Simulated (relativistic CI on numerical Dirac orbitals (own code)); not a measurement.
**Inner-shell lines of Re49+**

These numbers are calculated, not measured: Dirac-Coulomb-Breit CI, separate exchange-only KLI orbitals for each configuration, a model potential for QED, unscaled Slater integrals (own radial code, finite nucleus).

CI space (outside the closed core 2s2 2p6 3s2 3p6): 1s2.3d8, 1s.3d8.4p. Levels of other configurations are missing.

The table holds the strongest lines. The upper levels have an inner-shell vacancy. Auger decay, open to those above the ionisation limit, is not computed, and radiative decays to configurations outside the model are missing too. Absolute energies can be off by a few tenths of a per cent, so close lines can change order. LS names give the leading component, which can be well under half, for lower levels too. Brackets number the levels in order of energy.

| λ (Å) | Upper | Lower | A (s⁻¹) | gA (s⁻¹) |
| --- | --- | --- | --- | --- |
| 0.17259 | 1s.3d8.4p 3G°_5 [11] | 1s2.3d8 3F_4 [1] | 7.46e+14 | 8.21e+15 |
| 0.172582 | 1s.3d8.4p 3H°_5 [27] | 1s2.3d8 1G_4 [6] | 7.67e+14 | 8.43e+15 |
| 0.17258 | 1s.3d8.4p 5G°_4 [20] | 1s2.3d8 3F_3 [4] | 7.40e+14 | 6.66e+15 |
| 0.172566 | 1s.3d8.4p 3G°_3 [34] | 1s2.3d8 1G_4 [6] | 7.85e+14 | 5.50e+15 |
| 0.172291 | 1s.3d8.4p 3G°_5 [39] | 1s2.3d8 3F_4 [1] | 1.61e+15 | 1.77e+16 |
| 0.172286 | 1s.3d8.4p 3P°_2 [49] | 1s2.3d8 1D_2 [2] | 1.19e+15 | 5.96e+15 |
| 0.172286 | 1s.3d8.4p 3F°_3 [76] | 1s2.3d8 1G_4 [6] | 7.86e+14 | 5.50e+15 |
| 0.172285 | 1s.3d8.4p 3F°_4 [42] | 1s2.3d8 3F_4 [1] | 1.37e+15 | 1.23e+16 |
| 0.172284 | 1s.3d8.4p 3D°_3 [50] | 1s2.3d8 1D_2 [2] | 1.38e+15 | 9.66e+15 |
| 0.172284 | 1s.3d8.4p 3D°_3 [43] | 1s2.3d8 3F_4 [1] | 1.11e+15 | 7.78e+15 |
| 0.172279 | 1s.3d8.4p 3P°_2 [73] | 1s2.3d8 3P_2 [5] | 1.16e+15 | 5.81e+15 |
| 0.172278 | 1s.3d8.4p 3D°_3 [75] | 1s2.3d8 3P_2 [5] | 1.11e+15 | 7.74e+15 |
| 0.172278 | 1s.3d8.4p 3G°_4 [65] | 1s2.3d8 3F_3 [4] | 1.47e+15 | 1.32e+16 |
| 0.172278 | 1s.3d8.4p 3D°_2 [66] | 1s2.3d8 3F_3 [4] | 1.47e+15 | 7.36e+15 |
| 0.172278 | 1s.3d8.4p 3G°_5 [84] | 1s2.3d8 1G_4 [6] | 1.21e+15 | 1.33e+16 |
| 0.172275 | 1s.3d8.4p 3F°_3 [67] | 1s2.3d8 3F_3 [4] | 1.21e+15 | 8.48e+15 |
| 0.172273 | 1s.3d8.4p 3D°_2 [86] | 1s2.3d8 3P_1 [7] | 1.22e+15 | 6.10e+15 |
| 0.172266 | 1s.3d8.4p 1G°_4 [89] | 1s2.3d8 1G_4 [6] | 1.23e+15 | 1.11e+16 |
| 0.172265 | 1s.3d8.4p 3F°_2 [96] | 1s2.3d8 3F_2 [8] | 1.25e+15 | 6.26e+15 |
| 0.172263 | 1s.3d8.4p 3G°_3 [97] | 1s2.3d8 3F_2 [8] | 1.44e+15 | 1.01e+16 |

Timing: the calculation behind this took 0.11 s on one thread (processor not recorded).
